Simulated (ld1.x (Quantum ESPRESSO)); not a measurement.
## Configuration tests for rhodium (Rh) (PAW)

rhodium (Rh), PAW, made with ld1.x (Quantum ESPRESSO) 7.5 (PBE, scalar-relativistic). Core [Ar] 3d10, reference 4s2 4p6 4d8 5s0.5 5p0 (charge +0.5). Waves: 4s (bound): rcut 1.60, rcutus 1.95 bohr; 5s (bound): rcut 1.60, rcutus 1.95 bohr; 4p (bound): rcut 1.45, rcutus 1.65 bohr; 5p (bound, empty): rcut 1.45, rcutus 1.65 bohr; 4d (bound): rcut 1.30, rcutus 1.50 bohr; 4d channel at 0.35 Ry: rcut 1.30, rcutus 1.50 bohr. Local part: all-electron potential smoothed inside 1.30 bohr (lloc = -1). Core correction: Bessel-smoothed model core inside 1.20 bohr. Augmentation charge: BESSEL, radius 1.15 bohr.

Energies are relative to the spin-unpolarised reference configuration 4s2 4p6 4d8 5s0.5 5p0; without spin polarisation the order of configurations can differ from experiment.

Its overlap operator is not positive definite in a basis up to 400 Ry (lowest eigenvalue s -0.0047, p -0.03), so the file is unfit for use: the generalised eigenproblem breaks down once the basis is large enough, and its test numbers describe a broken file.

```
  valence configuration  charge  ΔE all-electron (eV)  error AE − PS (meV)
    4s2 4p6 4d8 5s1 5p0       0                -2.919                 +0.7
    4s2 4p6 4d8 5s0 5p0      +1                 4.541                 -0.9
    4s2 4p6 4d7 5s0 5p0      +2                24.052                 -1.1
    4s2 4p6 4d7 5s2 5p0       0                -0.440                 +4.8
    4s2 4p5 4d8 5s1 5p0      +1                53.715                  -25
    4s2 4p6 4d7 5s1 5p1       0                 3.700                 +3.1
4s2 4p6 4d8.5 5s0.5 5p0       0                -3.550                 -0.2
```

The ghost test of this file was not conclusive.

The calculation behind this needed 2.1 s of wall time on one thread (processor not recorded).
